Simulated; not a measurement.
Consider the formal exchange of groups at a B–Cl bond: `C=C(O)BCl` + SiH₄ → `C=C(O)B[SiH3]` + HCl.

Gas-phase electronic energies from the program, PBE0-D4/def2-TZVP geometries. CCSD(T)/CBS is the MP2 limit (def2-TZVPP, def2-QZVPP) plus CCSD(T) − MP2 in def2-TZVPP, frozen cores. This one scheme is used for every species. DFT in def2-TZVPP. One conformer a species, not always the lowest.

CCSD(T)/CBS gives +110.3 kJ/mol.

Task: Another level gave +112.1 kJ/mol. Which?
A. HF/def2-TZVPP
B. PBE0-D4/def2-TZVPP
C. B2PLYP/def2-TZVPP
D. CCSD(T)/def2-TZVPP

Result: D. CCSD(T)/def2-TZVPP 112.1, HF/def2-TZVPP 127.8, PBE0-D4 106.5, B2PLYP 117.7 kJ/mol.

Largest T1 diagnostic among the species: 0.014.

In def2-TZVPP, CCSD(T) changes the Hartree–Fock value by −15.7 kJ/mol (the triples alone add −1.3 kJ/mol) and MP2 changes it by −6.2 kJ/mol. From PBE to PBE0 (25 % exact exchange), in def2-TZVPP and without D4, ΔE moves by +3.5 kJ/mol.

CCSD(T)/CBS has its own doubt, a few kJ/mol and more with outer-core shells, so smaller differences from it don't rank the levels.

Wall times of runs on species here (2 to 12 atoms): PBE0-D4/def2-TZVPP single point (4 runs), 0.2 to 2.8 s each; MP2/def2-QZVPP single point (2 runs), 17 to 25 s each. They ran on 2 to 4 threads of Arm Neoverse V1 or Intel Xeon 6975P-C (where recorded). Some hosts were shared, and the program was a development build.
